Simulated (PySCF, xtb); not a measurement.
Al(H)2(Me)(OH2) (CH7AlO), SMILES O.[CH3][AlH2] (of its parts, which are bonded in the computed structure), neutral, multiplicity 1.

xtb 6.7.1 with GFN2-xTB at its own geometry gives an orbital gap of 6.03 eV and a dipole moment of 5.29 D.

Coordinates come from a B3LYP-D3(BJ)/def2-SVP optimisation.

Task: What does PySCF with B3LYP/def2-TZVPD give? (Estimate from the structure and the level; the computed values follow.)

Result: gap 5.69 eV (levels -7.05 and -1.35 eV), dipole 4.26 D.
